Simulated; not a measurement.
`C[SiH](F)C#N` + `N[SiH2]F` → `C[SiH](F)N[SiH2]F` + `C#N` at 298.15 K and 1 bar (ligand exchange at the Si–C bond).

Isolated molecules relaxed with PBE0-D4/def2-TZVP; ΔE leaves out vibrations. CCSD(T)/CBS adds triple-zeta CCSD(T) − MP2 to the extrapolated MP2 energy (def2 sets, frozen cores). This one scheme is used for every species. Each species was taken in one conformer, which may not be the lowest.

```tsv
species	CCSD(T)/CBS energy (Eh)	H − E (kJ/mol)	S (J/(mol·K))
`C[SiH](F)C#N`	-522.15876	169.6	333.3
`N[SiH2]F`	-446.07709	135.7	281.7
`C[SiH](F)N[SiH2]F`	-874.92850	251.9	396.1
`C#N`	-93.32098	52.4	201.2
```

H − E and S are ideal-gas, rigid-rotor, harmonic terms from PBE0-D4/def2-TZVP, for one conformer and one mirror image of each species. 1 Eh = 2625.50 kJ/mol, R = 8.31446 J/(mol·K).

By hand: ΔE, ΔH, ΔS and ΔG.

ΔE = (-874.92850) + (-93.32098) − (-522.15876) − (-446.07709) = -0.01363 Eh = -35.8 kJ/mol. Δ(H − E) = 251.9 + 52.4 − 169.6 − 135.7 = -1.0, so ΔH = -36.8 kJ/mol. ΔS = 396.1 + 201.2 − 333.3 − 281.7 = -17.7 J/(mol·K). ΔG = -36.8 − 298.15 × (-17.7)/1000 = -31.5 kJ/mol.

By hand: the equilibrium constant, and the temperature at which ΔG would vanish if ΔH and ΔS stayed fixed.

log₁₀ K = −ΔG/(RT ln 10) = 5.5. ΔG = 0 at ΔH/ΔS = 2079 K, though so small a ΔS makes that figure unsure.

ΔH outweighs TΔS. A doubt of 5 kJ/mol in ΔE shifts log₁₀ K by 0.9 here. Other conformers and mirror images would add mixing entropy, several J/(mol·K) or more a flexible species. Modes under 60 cm⁻¹, often nearly free rotors, make the harmonic entropy too high. These are equilibria of isolated gas molecules and say nothing of rates. Largest T1 diagnostic: 0.014 (customary marks: 0.02 for closed shells, 0.045 for open ones).

Wall times of runs on species here (3 to 13 atoms): PBE0-D4/def2-TZVP relaxation (4 runs), 1.3 to 30 s each on 2 threads, plus one NVIDIA H100 GPU for one of the runs; PBE0-D4/def2-TZVP vibrational analysis (4 runs), 3.6 s to 3.3 min each on 2 threads, plus one NVIDIA H100 GPU for one of the runs. The processor was AMD EPYC 7R13 (where recorded). Some hosts and some GPUs were shared, so the times are rough. The program was a development build.
